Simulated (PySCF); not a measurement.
# What settings do to a single point of [Ac(H2O)4]3+

The sound run of [Ac(H2O)4]3+ (singlet) uses PySCF 2.14.0, RKS PBE0, Ac Stuttgart RSC 1997 with ECP60, O def2-SVP, H def2-SVP; non-relativistic Hamiltonian with scalar-relativistic core potentials where named; density fitting; no spin-orbit coupling, grid (50, 194), threshold 1e-8 Eh and 55 cycles, at the relaxed geometry:

```xyz
13

Ac    0.0000    0.0000    0.0000
O     1.4646    1.4120    1.4700
H     1.3821    1.5767    2.4338
H     2.2634    1.9275    1.2257
O    -1.4648   -1.4700    1.4119
H    -2.2628   -1.2259    1.9280
H    -1.3825   -2.4337    1.5765
O     1.4646   -1.4120   -1.4700
H     2.2634   -1.9275   -1.2257
H     1.3821   -1.5767   -2.4338
O    -1.4648    1.4700   -1.4119
H    -1.3825    2.4337   -1.5765
H    -2.2628    1.2259   -1.9280
```

There Ac1 has a Mulliken charge of 1.82 e and the dipole about the centre of mass is 0.00 D. Each run below changes one thing and starts from free metal ions and neutral atoms unless it says otherwise; with 55 cycles, smearing, a level shift and second-order steps follow where DIIS fails, and their cycles count. Energy shifts count from the sound run. On f atoms grids over 110 angular points are at least (60, 302).

```
                                                       change    outcome  cycles  energy shift (eV)  largest force component (eV/Å)  charge on Ac1 (e)  dipole about the centre of mass (D)
             charge changed by +5, spin kept, limit 75 cycles    refused       –                  –                               –                  –                                    –
                         spin (2S) set to 12, limit 72 cycles  converged      29              62.01                            9.26              -0.78                                 1.88
                                                grid (30, 86)  converged      10              -0.32                            0.17               1.82                                 0.00
start from a density of up to 30 smeared cycles (not counted)  converged       5             0.0000                            0.01               1.82                                 0.00
```

Problem. How does the run with this change end: all coordinates × 1.12?

Solution. outcome converged, cycles 10, energy shift (eV) 3.16, largest force component (eV/Å) 3.91, charge on Ac1 (e) 1.93, dipole about the centre of mass (D) 0.00.

Unsound on purpose, so not properties of the compound: spin (2S) set to 12, limit 72 cycles.

Forces carry noise of the integration grid, about 0.01 to 0.03 eV/Å.

No frequency check is given that shows the relaxed geometry to be a minimum.

Run times: 6 of the runs behind this (PySCF; inputs of 13 atoms) took 15 s to 6.6 min of wall time each (median 35 s), on 4 threads of Intel Xeon Platinum 8259CL (Skylake/Cascade Lake). The hosts were shared with other jobs, which can slow a run.
